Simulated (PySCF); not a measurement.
C10H7N3, SMILES C12N=CC=C3N1C(=NC=C3)C=CC=2. Heavy atoms are numbered as in [CH:1]1=[CH:12][C:11]2=[N:10][CH:9]=[CH:8][C:7]3=[CH:6][CH:5]=[N:4][C:3](=[CH:2]1)[N:13]32. Hydrogens are named by the atom that carries them.

Coordinates come from a PBE-D3(BJ)/def2-SVP optimisation.

Level of theory: PySCF with CAM-B3LYP/def2-SVP.

ESP charges are fitted to the potential on shells at 1.4 to 2.0 van der Waals radii. Atomic charges (e), one atom of each kind:

| atom | IAO | meta-Löwdin | ESP fit | Mulliken |
|---|---|---|---|---|
| C1 (CH) | -0.08 | -0.04 | 0.34 | 0.11 |
| C2 (CH) | -0.22 | -0.18 | … | -0.05 |
| C3 | 0.24 | 0.22 | … | 0.10 |
| N4 | -0.36 | -0.34 | -0.81 | -0.13 |
| C5 (CH) | 0.05 | 0.07 | 0.54 | 0.09 |
| C6 (CH) | -0.28 | -0.23 | … | -0.10 |
| C7 | 0.17 | 0.16 | … | 0.18 |
| N13 | -0.04 | -0.02 | -0.75 | -0.18 |
| H on C1 | 0.15 | 0.12 | … | 0.02 |
| H on C2 | 0.16 | 0.12 | 0.25 | 0.00 |
| H on C5 | 0.15 | 0.11 | … | 0.02 |
| H on C6 | 0.15 | 0.11 | 0.26 | 0.00 |

Problem. Complete the blanks. (An estimate is asked for; the answer gives what the named calculation found.)

Solution. 
- C2 (CH), ESP fit: -0.80
- C3, ESP fit: 1.05
- C6 (CH), ESP fit: -0.90
- C7, ESP fit: 1.00
- H on C1, ESP fit: 0.10
- H on C5, ESP fit: 0.06

Problem. Give the Mayer and Wiberg (Löwdin basis) orders of the bonds. (Estimate from the structure and the level; the computed values follow.)

Solution. 
```json
[
 {"bond": "C1–C2", "Mayer": "1.36", "Wiberg": "1.46"},
 {"bond": "C2–C3", "Mayer": "1.34", "Wiberg": "1.37"},
 {"bond": "C3–N4", "Mayer": "1.46", "Wiberg": "1.48"},
 {"bond": "N4–C5", "Mayer": "1.52", "Wiberg": "1.60"},
 {"bond": "C5–C6", "Mayer": "1.38", "Wiberg": "1.47"},
 {"bond": "C6–C7", "Mayer": "1.31", "Wiberg": "1.33"},
 {"bond": "C7–C8", "Mayer": "1.31", "Wiberg": "1.33"},
 {"bond": "C8–C9", "Mayer": "1.38", "Wiberg": "1.47"},
 {"bond": "C9–N10", "Mayer": "1.52", "Wiberg": "1.60"},
 {"bond": "N10–C11", "Mayer": "1.46", "Wiberg": "1.48"},
 {"bond": "C1–C12", "Mayer": "1.36", "Wiberg": "1.46"},
 {"bond": "C11–C12", "Mayer": "1.34", "Wiberg": "1.37"},
 {"bond": "C3–N13", "Mayer": "1.07", "Wiberg": "1.18"},
 {"bond": "C7–N13", "Mayer": "1.12", "Wiberg": "1.20"},
 {"bond": "C11–N13", "Mayer": "1.07", "Wiberg": "1.18"}
]
```
